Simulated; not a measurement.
Reaction (isomerisation): `C[SiH2]OB(N)F` → `CBO[SiH](N)F`

Isolated molecules relaxed with PBE0-D4/def2-TZVP; ΔE leaves out vibrations. CBS: MP2 limit from def2 TZ/QZ plus the TZ coupled-cluster correction, frozen cores. DFT in def2-TZVPP. Each species was taken in one conformer, which may not be the lowest.

**Question.** Is it downhill or uphill in electronic energy at CCSD(T)/CBS, and by how much? (Best estimate.)

**Answer.** The calculation gave: Uphill: ΔE = +0.28 eV.

**Question.** What do these levels give: PBE-D4, PBE0-D4, ωB97M-V, PBE, CCSD/def2-TZVPP, HF/def2-QZVPP? (An estimate is asked.)

**Answer.** The calculation gave: PBE-D4 0.41, PBE0-D4 0.40, ωB97M-V 0.33, PBE 0.41, CCSD/def2-TZVPP 0.33, HF/def2-QZVPP 0.31 eV.

Largest T1 diagnostic among the species: 0.012.

Wall-clock times of runs on species here: PBE0-D4/def2-TZVP relaxation (2 runs), 27 to 32 s each. They ran on one NVIDIA H100 GPU, with 2 threads of AMD EPYC 7R13. Shared hosts and GPUs; development build.
